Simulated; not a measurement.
# Molecular dynamics of H₉C₃₇F₃

Input file:

```yaml
crystal:
  lattice:
    - [7.573114, 0.0, 0.0]
    - [3.786557, 6.558509, 0.0]
    - [0.0, 0.0, 18.676426]
  atoms:
    - { symbol: H, position: [0.1111111, 0.1111111, 0.0535434] }
    - { symbol: H, position: [0.4444444, 0.1111111, 0.0535434] }
    - { symbol: H, position: [0.7777778, 0.1111111, 0.0535434] }
    - { symbol: H, position: [0.1111111, 0.4444444, 0.0535434] }
    - { symbol: H, position: [0.4444444, 0.4444444, 0.0535434] }
    - { symbol: H, position: [0.7777778, 0.4444444, 0.0535434] }
    - { symbol: H, position: [0.1111111, 0.7777778, 0.0535434] }
    - { symbol: H, position: [0.4444444, 0.7777778, 0.0535434] }
    - { symbol: H, position: [0.7777778, 0.7777778, 0.0535434] }
    - { symbol: C, position: [0.1111111, 0.1111111, 0.1124412] }
    - { symbol: C, position: [0.4444444, 0.1111111, 0.1124412] }
    - { symbol: C, position: [0.7777778, 0.1111111, 0.1124412] }
    - { symbol: C, position: [0.1111111, 0.4444444, 0.1124412] }
    - { symbol: C, position: [0.4444444, 0.4444444, 0.1124412] }
    - { symbol: C, position: [0.7777778, 0.4444444, 0.1124412] }
    - { symbol: C, position: [0.1111111, 0.7777778, 0.1124412] }
    - { symbol: C, position: [0.4444444, 0.7777778, 0.1124412] }
    - { symbol: C, position: [0.7777778, 0.7777778, 0.1124412] }
    - { symbol: C, position: [-0.1111111, 0.2222222, 0.1400314] }
    - { symbol: C, position: [0.2222222, 0.2222222, 0.1400314] }
    - { symbol: C, position: [0.5555556, 0.2222222, 0.1400314] }
    - { symbol: C, position: [-0.1111111, 0.5555556, 0.1400314] }
    - { symbol: C, position: [0.2222222, 0.5555556, 0.1400314] }
    - { symbol: C, position: [0.5555556, 0.5555556, 0.1400314] }
    - { symbol: C, position: [-0.1111111, 0.8888889, 0.1400314] }
    - { symbol: C, position: [0.2222222, 0.8888889, 0.1400314] }
    - { symbol: C, position: [0.5555556, 0.8888889, 0.1400314] }
    - { symbol: C, position: [-0.1111111, 0.2222222, 0.2228018] }
    - { symbol: C, position: [0.2222222, 0.2222222, 0.2228018] }
    - { symbol: C, position: [0.5555556, 0.2222222, 0.2228018] }
    - { symbol: C, position: [-0.1111111, 0.5555556, 0.2228018] }
    - { symbol: C, position: [0.2222222, 0.5555556, 0.2228018] }
    - { symbol: C, position: [0.5555556, 0.5555556, 0.2228018] }
    - { symbol: C, position: [-0.1111111, 0.8888889, 0.2228018] }
    - { symbol: C, position: [0.2222222, 0.8888889, 0.2228018] }
    - { symbol: C, position: [0.5555556, 0.8888889, 0.2228018] }
    - { symbol: C, position: [0.0, 0.0, 0.2503919] }
    - { symbol: C, position: [0.3333333, 0.0, 0.2503919] }
    - { symbol: C, position: [0.6666667, 0.0, 0.2503919] }
    - { symbol: C, position: [0.0, 0.3333333, 0.2503919] }
    - { symbol: C, position: [0.3333333, 0.3333333, 0.2503919] }
    - { symbol: C, position: [0.6666667, 0.3333333, 0.2503919] }
    - { symbol: C, position: [0.0, 0.6666667, 0.2503919] }
    - { symbol: C, position: [0.3333333, 0.6666667, 0.2503919] }
    - { symbol: C, position: [0.6666667, 0.6666667, 0.2503919] }
    - { symbol: C, position: [0.5862408, 0.1123228, 0.4365559] }
    - { symbol: F, position: [0.7812135, -0.0334551, 0.4472378] }
    - { symbol: F, position: [0.5370445, 0.3072919, 0.4472378] }
    - { symbol: F, position: [0.4404643, 0.0631316, 0.4472378] }
basis:
  ecutwfc: 420.0
kpoints:
  mp_grid: { grid: [2, 2, 1] }
hamiltonian:
  xc: pbesol
  pseudopotentials: { kind: paw, paw: { folder: soft_1 } }
scf:
  occupations: { method: fermi_dirac, width: 0.05 }
  lower_state_search: "off"
md:
  timestep: 0.5
  n_steps: 100
  ensemble: nve
  initial_velocities: zero
  seed: 375450
  initial_site_velocities:
    - { site: 45, velocity: [0.024036, 0.0, -0.028644] }
    - { site: 46, velocity: [0.024036, 0.0, -0.028644] }
    - { site: 47, velocity: [0.024036, 0.0, -0.028644] }
    - { site: 48, velocity: [0.024036, 0.0, -0.028644] }
  constraints:
    - { sites: [0, 1, 2, 3, 4, 5, 6, 7, 8, 9, 10, 11, 12, 13, 14, 15, 16, 17, 18, 19, 20, 21, 22, 23, 24, 25, 26] }
```

Run as:

```bash
$ dft run input.yaml --threads 2 --pin off --max-ram 5120MiB --backend cpu --events-out ev --progress --plain --runs-dir out
```

It starts from an unrelaxed structure (largest force component 4.49 eV/Å).

Output, in part (one step line in 2):

```
md step     0: t =     0.00 fs  T =  1758.3 K  F+E_penalty+E_count = -11643.77221057 eV  E_kin = 4.999985 eV  conserved = -11638.77222590 eV  (21 SCF iters)
md step     2: t =     1.00 fs  T =  1812.8 K  F+E_penalty+E_count = -11643.92752692 eV  E_kin = 5.155062 eV  conserved = -11638.77246478 eV  (12 SCF iters)
md step     4: t =     2.00 fs  T =  1954.6 K  F+E_penalty+E_count = -11644.33146754 eV  E_kin = 5.558311 eV  conserved = -11638.77315698 eV  (14 SCF iters)
md step     6: t =     3.00 fs  T =  2168.3 K  F+E_penalty+E_count = -11644.94017953 eV  E_kin = 6.165964 eV  conserved = -11638.77421576 eV  (4 SCF iters)
md step     8: t =     4.00 fs  T =  2430.2 K  F+E_penalty+E_count = -11645.68642465 eV  E_kin = 6.910918 eV  conserved = -11638.77550635 eV  (4 SCF iters)
md step    10: t =     5.00 fs  T =  2711.8 K  F+E_penalty+E_count = -11646.48848412 eV  E_kin = 7.711653 eV  conserved = -11638.77683072 eV  (13 SCF iters)
md step    12: t =     6.00 fs  T =  2983.5 K  F+E_penalty+E_count = -11647.26227293 eV  E_kin = 8.484306 eV  conserved = -11638.77796685 eV  (4 SCF iters)
md step    14: t =     7.00 fs  T =  3219.4 K  F+E_penalty+E_count = -11647.93382173 eV  E_kin = 9.155039 eV  conserved = -11638.77878256 eV  (4 SCF iters)
md step    16: t =     8.00 fs  T =  3400.1 K  F+E_penalty+E_count = -11648.44817241 eV  E_kin = 9.668950 eV  conserved = -11638.77922208 eV  (4 SCF iters)
md step    18: t =     9.00 fs  T =  3514.3 K  F+E_penalty+E_count = -11648.77310364 eV  E_kin = 9.993799 eV  conserved = -11638.77930493 eV  (4 SCF iters)
md step    20: t =    10.00 fs  T =  3558.5 K  F+E_penalty+E_count = -11648.89847305 eV  E_kin = 10.119372 eV  conserved = -11638.77910145 eV  (10 SCF iters)
md step    22: t =    11.00 fs  T =  3535.5 K  F+E_penalty+E_count = -11648.83268929 eV  E_kin = 10.053997 eV  conserved = -11638.77869182 eV  (3 SCF iters)
md step    24: t =    12.00 fs  T =  3453.1 K  F+E_penalty+E_count = -11648.59790469 eV  E_kin = 9.819751 eV  conserved = -11638.77815387 eV  (5 SCF iters)
md step    26: t =    13.00 fs  T =  3322.3 K  F+E_penalty+E_count = -11648.22528206 eV  E_kin = 9.447729 eV  conserved = -11638.77755277 eV  (4 SCF iters)
md step    28: t =    14.00 fs  T =  3155.8 K  F+E_penalty+E_count = -11647.75114374 eV  E_kin = 8.974212 eV  conserved = -11638.77693192 eV  (4 SCF iters)
md step    30: t =    15.00 fs  T =  2967.2 K  F+E_penalty+E_count = -11647.21422177 eV  E_kin = 8.437914 eV  conserved = -11638.77630765 eV  (11 SCF iters)
md step    32: t =    16.00 fs  T =  2770.4 K  F+E_penalty+E_count = -11646.65381355 eV  E_kin = 7.878108 eV  conserved = -11638.77570555 eV  (4 SCF iters)
md step    34: t =    17.00 fs  T =  2578.8 K  F+E_penalty+E_count = -11646.10845434 eV  E_kin = 7.333321 eV  conserved = -11638.77513318 eV  (4 SCF iters)
md step    36: t =    18.00 fs  T =  2405.3 K  F+E_penalty+E_count = -11645.61474212 eV  E_kin = 6.840130 eV  conserved = -11638.77461203 eV  (4 SCF iters)
md step    38: t =    19.00 fs  T =  2261.8 K  F+E_penalty+E_count = -11645.20608472 eV  E_kin = 6.431913 eV  conserved = -11638.77417154 eV  (4 SCF iters)
md step    40: t =    20.00 fs  T =  2158.3 K  F+E_penalty+E_count = -11644.91130099 eV  E_kin = 6.137483 eV  conserved = -11638.77381782 eV  (11 SCF iters)
md step    42: t =    21.00 fs  T =  2102.7 K  F+E_penalty+E_count = -11644.75313421 eV  E_kin = 5.979556 eV  conserved = -11638.77357796 eV  (4 SCF iters)
md step    44: t =    22.00 fs  T =  2100.5 K  F+E_penalty+E_count = -11644.74680743 eV  E_kin = 5.973329 eV  conserved = -11638.77347808 eV  (4 SCF iters)
md step    46: t =    23.00 fs  T =  2153.9 K  F+E_penalty+E_count = -11644.89875863 eV  E_kin = 6.125227 eV  conserved = -11638.77353209 eV  (3 SCF iters)
md step    48: t =    24.00 fs  T =  2261.8 K  F+E_penalty+E_count = -11645.20567359 eV  E_kin = 6.431931 eV  conserved = -11638.77374266 eV  (3 SCF iters)
md step    50: t =    25.00 fs  T =  2419.3 K  F+E_penalty+E_count = -11645.65388742 eV  E_kin = 6.879761 eV  conserved = -11638.77412594 eV  (11 SCF iters)
md step    52: t =    26.00 fs  T =  2617.9 K  F+E_penalty+E_count = -11646.21918376 eV  E_kin = 7.444509 eV  conserved = -11638.77467459 eV  (3 SCF iters)
md step    54: t =    27.00 fs  T =  2845.5 K  F+E_penalty+E_count = -11646.86705850 eV  E_kin = 8.091674 eV  conserved = -11638.77538448 eV  (4 SCF iters)
md step    56: t =    28.00 fs  T =  3086.6 K  F+E_penalty+E_count = -11647.55359937 eV  E_kin = 8.777374 eV  conserved = -11638.77622533 eV  (4 SCF iters)
md step    58: t =    29.00 fs  T =  3323.2 K  F+E_penalty+E_count = -11648.22733129 eV  E_kin = 9.450180 eV  conserved = -11638.77715154 eV  (4 SCF iters)
md step    60: t =    30.00 fs  T =  3535.7 K  F+E_penalty+E_count = -11648.83258869 eV  E_kin = 10.054514 eV  conserved = -11638.77807481 eV  (10 SCF iters)
md step    62: t =    31.00 fs  T =  3705.0 K  F+E_penalty+E_count = -11649.31477791 eV  E_kin = 10.535889 eV  conserved = -11638.77888905 eV  (3 SCF iters)
md step    64: t =    32.00 fs  T =  3814.5 K  F+E_penalty+E_count = -11649.62682933 eV  E_kin = 10.847335 eV  conserved = -11638.77949456 eV  (4 SCF iters)
md step    66: t =    33.00 fs  T =  3852.6 K  F+E_penalty+E_count = -11649.73543984 eV  E_kin = 10.955636 eV  conserved = -11638.77980424 eV  (3 SCF iters)
md step    68: t =    34.00 fs  T =  3814.2 K  F+E_penalty+E_count = -11649.62632902 eV  E_kin = 10.846576 eV  conserved = -11638.77975266 eV  (3 SCF iters)
md step    70: t =    35.00 fs  T =  3702.5 K  F+E_penalty+E_count = -11649.30807463 eV  E_kin = 10.528772 eV  conserved = -11638.77930294 eV  (11 SCF iters)
md step    72: t =    36.00 fs  T =  3528.9 K  F+E_penalty+E_count = -11648.81369304 eV  E_kin = 10.035212 eV  conserved = -11638.77848082 eV  (3 SCF iters)
md step    74: t =    37.00 fs  T =  3313.1 K  F+E_penalty+E_count = -11648.19898130 eV  E_kin = 9.421617 eV  conserved = -11638.77736409 eV  (5 SCF iters)
md step    76: t =    38.00 fs  T =  3080.8 K  F+E_penalty+E_count = -11647.53706582 eV  E_kin = 8.760966 eV  conserved = -11638.77610006 eV  (6 SCF iters)
md step    78: t =    39.00 fs  T =  2860.5 K  F+E_penalty+E_count = -11646.90933671 eV  E_kin = 8.134462 eV  conserved = -11638.77487483 eV  (3 SCF iters)
md step    80: t =    40.00 fs  T =  2679.6 K  F+E_penalty+E_count = -11646.39400326 eV  E_kin = 7.620133 eV  conserved = -11638.77387039 eV  (12 SCF iters)
md step    82: t =    41.00 fs  T =  2560.5 K  F+E_penalty+E_count = -11646.05468487 eV  E_kin = 7.281451 eV  conserved = -11638.77323403 eV  (5 SCF iters)
md step    84: t =    42.00 fs  T =  2517.3 K  F+E_penalty+E_count = -11645.93148345 eV  E_kin = 7.158429 eV  conserved = -11638.77305484 eV  (4 SCF iters)
md step    86: t =    43.00 fs  T =  2553.8 K  F+E_penalty+E_count = -11646.03562619 eV  E_kin = 7.262264 eV  conserved = -11638.77336178 eV  (5 SCF iters)
md step    88: t =    44.00 fs  T =  2663.2 K  F+E_penalty+E_count = -11646.34766075 eV  E_kin = 7.573533 eV  conserved = -11638.77412808 eV  (4 SCF iters)
md step    90: t =    45.00 fs  T =  2828.8 K  F+E_penalty+E_count = -11646.81954507 eV  E_kin = 8.044298 eV  conserved = -11638.77524743 eV  (12 SCF iters)
md step    92: t =    46.00 fs  T =  3025.9 K  F+E_penalty+E_count = -11647.38137919 eV  E_kin = 8.604836 eV  conserved = -11638.77654368 eV  (4 SCF iters)
md step    94: t =    47.00 fs  T =  3226.2 K  F+E_penalty+E_count = -11647.95227445 eV  E_kin = 9.174462 eV  conserved = -11638.77781277 eV  (4 SCF iters)
md step    96: t =    48.00 fs  T =  3402.0 K  F+E_penalty+E_count = -11648.45313119 eV  E_kin = 9.674274 eV  conserved = -11638.77885712 eV  (4 SCF iters)
md step    98: t =    49.00 fs  T =  3530.3 K  F+E_penalty+E_count = -11648.81859940 eV  E_kin = 10.039068 eV  conserved = -11638.77953132 eV  (4 SCF iters)
md step   100: t =    50.00 fs  T =  3596.0 K  F+E_penalty+E_count = -11649.00582784 eV  E_kin = 10.226052 eV  conserved = -11638.77977559 eV  (11 SCF iters)
```

The run went to its last step. The conserved energy stayed within 0.16 meV per atom of its start (net change -0.15 meV per atom), so the integration is sound. A run of 0.05 ps of so small a system gives no equilibrium averages. Limits of this set-up: coarse k mesh, thin slab, slab without dipole correction, PAW files made for another functional.

Mean squared displacements from the first frame to the last: H 0.00 Å², C 0.13 Å², F 3.83 Å².

Last frame:

```xyz
49
Lattice="7.5731 0.0000 0.0000 3.7866 6.5585 0.0000 0.0000 0.0000 18.6764" Properties=species:S:1:pos:R:3
H 1.262 0.729 1.000
H 3.787 0.729 1.000
H 6.311 0.729 1.000
H 2.524 2.915 1.000
H 5.049 2.915 1.000
H 7.573 2.915 1.000
H 3.787 5.101 1.000
H 6.311 5.101 1.000
H 8.835 5.101 1.000
C 1.262 0.729 2.100
C 3.787 0.729 2.100
C 6.311 0.729 2.100
C 2.524 2.915 2.100
C 5.049 2.915 2.100
C 7.573 2.915 2.100
C 3.787 5.101 2.100
C 6.311 5.101 2.100
C 8.835 5.101 2.100
C 0.000 1.457 2.615
C 2.524 1.457 2.615
C 5.049 1.457 2.615
C 1.262 3.644 2.615
C 3.787 3.644 2.615
C 6.311 3.644 2.615
C 2.524 5.830 2.615
C 5.049 5.830 2.615
C 7.573 5.830 2.615
C -0.009 1.462 4.277
C 2.539 1.457 4.291
C 5.066 1.511 4.288
C 1.262 3.671 4.259
C 3.787 3.652 4.247
C 6.305 3.663 4.258
C 2.568 5.857 4.272
C 5.054 5.837 4.224
C 7.547 5.839 4.382
C 0.033 -0.004 4.581
C 2.515 -0.005 4.630
C 5.300 0.162 4.792
C 1.255 2.199 4.686
C 3.810 2.204 4.591
C 6.300 2.226 4.495
C 2.520 4.397 4.649
C 5.050 4.399 4.622
C 7.572 4.394 4.652
C 5.904 0.529 6.353
F 6.979 -0.288 6.799
F 6.389 1.887 6.576
F 4.661 0.363 6.952
```

The run took 25 min on 2 threads of AMD EPYC 7R43 64-Core Processor (Zen 3), with other jobs on the host, peak memory 2.1 GiB.
